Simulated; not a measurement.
Program: an electronic-structure code. Geometries: PBE0-D4/def2-TZVP. ΔE: electronic, gas phase. CBS: MP2 limit from def2 TZ/QZ plus the TZ coupled-cluster correction, frozen cores. Functionals use def2-TZVPP. B3LYP here is the variant with VWN-RPA as its local correlation; programs differ in this. Each species was taken in one conformer, which may not be the lowest.

Consider the ligand exchange at the Si–O bond: `CCO[Si](O)(O)O` + `O[SiH2]F` → `O[Si](O)(O)O[SiH2]F` + `CCO`.

Question: Is it downhill or uphill in electronic energy at CCSD(T)/CBS, and by how much? (Estimate.)

Answer: the program gave: Downhill: ΔE = -0.14 eV.

Question: What do these levels give: PBE-D4, r2SCAN-D4, PBE0-D4, B3LYP-D4, ωB97X-V, ωB97M-V, B2PLYP, PBE, PBE0, HF/def2-TZVPP, CCSD/def2-TZVPP, SCS-MP2/def2-QZVPP? (Estimate.)

Answer: Computed: PBE-D4 -0.12, r2SCAN-D4 -0.14, PBE0-D4 -0.14, B3LYP-D4 -0.15, ωB97X-V -0.13, ωB97M-V -0.13, B2PLYP -0.15, PBE -0.13, PBE0 -0.15, HF/def2-TZVPP -0.23, CCSD/def2-TZVPP -0.15, SCS-MP2/def2-QZVPP -0.15 eV.

Largest T1 diagnostic among the species: 0.012.

In def2-TZVPP, CCSD(T) changes the Hartree–Fock value by +0.09 eV (the triples alone add +0.02 eV) and MP2 changes it by +0.11 eV.

Wall times of runs on species here (6 to 15 atoms): PBE0-D4/def2-TZVPP single point (4 runs), 1.4 to 20 s each on 2 threads, plus one NVIDIA H100 GPU for 2 of the runs; PBE0-D4/def2-TZVP vibrational analysis (2 runs), 38 to 63 s each on 2 threads. The processor was AMD EPYC 7R13 (where recorded). Some hosts and some GPUs were shared with other jobs. The program was a development build.
